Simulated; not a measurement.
A CCSD(T) single point on C2H7AlClN.

```yaml
crystal:
  periodic: [false, false, false]
  atoms:
    - {symbol: N, position_ang: [-0.042064, 1.382187, 0.699102]}
    - {symbol: C, position_ang: [-1.293564, 0.511367, 0.609819]}
    - {symbol: Al, position_ang: [0.303673, -0.588171, 0.490349]}
    - {symbol: C, position_ang: [0.955994, -1.072625, -1.305035]}
    - {symbol: Cl, position_ang: [0.257296, -2.738718, -1.472736]}
    - {symbol: H, position_ang: [0.064579, 1.839155, 1.594286]}
    - {symbol: H, position_ang: [0.026377, 2.077881, -0.030635]}
    - {symbol: H, position_ang: [-1.904933, 0.619421, 1.501950]}
    - {symbol: H, position_ang: [-1.871288, 0.775686, -0.272825]}
    - {symbol: H, position_ang: [0.978740, -1.184466, 1.793240]}
    - {symbol: H, position_ang: [0.568734, -0.494320, -2.144453]}
    - {symbol: H, position_ang: [2.033255, -1.182398, -1.429063]}
basis:
  gaussian: {orbitals: def2-SVP}
correlation: {method: ccsd_t}
```

```sh
$ dft run in.yaml --threads 4 --pin off --events-out ev --progress --plain --max-ram 10444MiB
```

Log, shortened:

```
Functional definition: HF
  name "HF"
  cite "Fock, Z. Phys. 61, 126 (1930) doi:10.1007/BF01340294"
  parent pbe
  exchange = exact_x
  correlation = 0
1118 factors; integrals over basis functions are off by at most 1.4e-3 eV
mean field evaluation 1: about -22728.5682 eV, gradient 2.9e1 eV
mean field evaluation 2: about -22728.5755 eV, gradient 2.9e1 eV
mean field evaluation 4: about -22730.9565 eV, gradient 3.4e0 eV
mean field evaluation 8: about -22730.9918 eV, gradient 1.1e-4 eV
mean field -22730.99179894 eV, -835.3485409916 hartree, gradient 1.3e-6 eV, S^2 0.000000; 0 other end points of the search recorded, 0 dependent functions left out
13 core orbitals not correlated: weight in the atoms' cores, before any rotation towards them, 1.000 or more for the frozen orbitals, at most 0.000 for the correlated occupied ones
reference -22730.99179894 eV, -835.3485409916 hartree; 15, 15 occupied and 85, 85 virtual orbitals, 1118 factors
second order -17.82236387 eV of doubles, -0.00000000 eV of singles
cycle   1  -18.88082973 eV  change    -1.1e0 eV  update   8.8e-2
cycle   2  -19.37932092 eV  change   -5.0e-1 eV  update   2.7e-2
cycle   3  -19.45279653 eV  change   -7.3e-2 eV  update   1.0e-2
cycle   4  -19.45040910 eV  change    2.4e-3 eV  update   2.9e-3
cycle   5  -19.45051512 eV  change   -1.1e-4 eV  update   1.0e-3
cycle   6  -19.45033511 eV  change    1.8e-4 eV  update   3.4e-4
cycle   7  -19.45022576 eV  change    1.1e-4 eV  update   1.3e-4
cycle   8  -19.45023186 eV  change   -6.1e-6 eV  update   4.4e-5
cycle   9  -19.45023020 eV  change    1.7e-6 eV  update   1.4e-5
perturbative correction -0.53070899 eV, -0.0195031958 hartree
Total energy: -22750.97273814 eV, -836.0828269634 hartree
```

Hardware: 4 threads of an Arm Neoverse V2 on a shared host. Wall time 4.4 s, peak host memory 0.54 GiB.

The correlation energy is -19.981 eV, 2.7 % of it from (T); the T1 diagnostic reads 0.0099.
